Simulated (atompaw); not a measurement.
## Which change was made? (Np, PAW (atompaw))

atompaw 4.2.0.5 input, output lines left out:

```
Np 93
GGA-PBE scalarrelativistic loggrid 2001 logderivrange -2 5 176
7 7 6 5 0 0
7 1 0
6 2 1
5 3 4
0 0 0
c
c
c
c
c
c
v
c
c
c
c
c
v
c
c
c
v
c
v
3
3.00 2.50 2.10 2.10
y
0.3
n
y
0.5
n
y
0.35
n
y
2.5
n
custom polynom vanderbiltortho gaussian
bessel
3.00
3.00
3.00
3.00
3.00
3.00
3.00
1.40
```

Cutoffs, loose and tight: the cutoffs (Ry, on a coarse ladder) from which the occupation-weighted sum of valence levels, in a spherical-Bessel basis at the reference potential, stays within 10 and 1 mRy of its value at 400 Ry. They see the waves, projectors and local potential, not the compensation charge or the core.

The base gives: outcome: generated; cutoff, loose: 12 Ry; cutoff, tight: 25 Ry; bound ghosts: s, p.

(1) After one change the result is: outcome: generated; cutoff, loose: 25 Ry; cutoff, tight: 40 Ry; bound ghosts: s, p. Which change was it?
A. all radii scaled by about 0.78 (s 2.34, p 2.34, d 2.34, f 2.34 bohr); local potential bessel scheme, radius 1.64 bohr; augmentation gaussian compensation charge, radius 1.96 bohr; PAW radius 2.34 bohr; waves and projectors: custom polynom vanderbiltortho; core correction smooth core density matched at 1.64 bohr
B. all radii scaled by about 0.87 (s 2.60, p 2.60, d 2.60, f 2.60 bohr); local potential bessel scheme, radius 1.82 bohr; augmentation gaussian compensation charge, radius 2.18 bohr; PAW radius 2.60 bohr; waves and projectors: custom polynom vanderbiltortho; core correction smooth core density matched at 1.82 bohr
C. all radii scaled by about 1.09 (s 3.28, p 3.28, d 3.28, f 3.28 bohr); local potential bessel scheme, radius 2.30 bohr; augmentation gaussian compensation charge, radius 2.74 bohr; PAW radius 3.28 bohr; waves and projectors: custom polynom vanderbiltortho; core correction smooth core density matched at 2.30 bohr
D. all radii scaled by about 1.26 (s 3.78, p 3.78, d 3.78, f 3.78 bohr); local potential bessel scheme, radius 2.64 bohr; augmentation gaussian compensation charge, radius 3.14 bohr; PAW radius 3.78 bohr; waves and projectors: custom polynom vanderbiltortho; core correction smooth core density matched at 2.64 bohr

Answers

(1) A. The others give: all radii scaled by about 0.87 (s 2.60, p 2.60, d 2.60, f 2.60 bohr); local potential bessel scheme, radius 1.82 bohr; augmentation gaussian compensation charge, radius 2.18 bohr; PAW radius 2.60 bohr; waves and projectors: custom polynom vanderbiltortho; core correction smooth core density matched at 1.82 bohr → outcome: generated; cutoff, loose: 18 Ry; cutoff, tight: 30 Ry; bound ghosts: s, p | all radii scaled by about 1.26 (s 3.78, p 3.78, d 3.78, f 3.78 bohr); local potential bessel scheme, radius 2.64 bohr; augmentation gaussian compensation charge, radius 3.14 bohr; PAW radius 3.78 bohr; waves and projectors: custom polynom vanderbiltortho; core correction smooth core density matched at 2.64 bohr → outcome: generated; cutoff, loose: 8 Ry; cutoff, tight: 12 Ry; bound ghosts: s, p | all radii scaled by about 1.09 (s 3.28, p 3.28, d 3.28, f 3.28 bohr); local potential bessel scheme, radius 2.30 bohr; augmentation gaussian compensation charge, radius 2.74 bohr; PAW radius 3.28 bohr; waves and projectors: custom polynom vanderbiltortho; core correction smooth core density matched at 2.30 bohr → outcome: generated; cutoff, loose: 10 Ry; cutoff, tight: 18 Ry; bound ghosts: s, p.

Time and hardware: 5 timed runs behind this needed 15 to 16 s of wall time each (median 16 s), on one thread (processor not recorded).
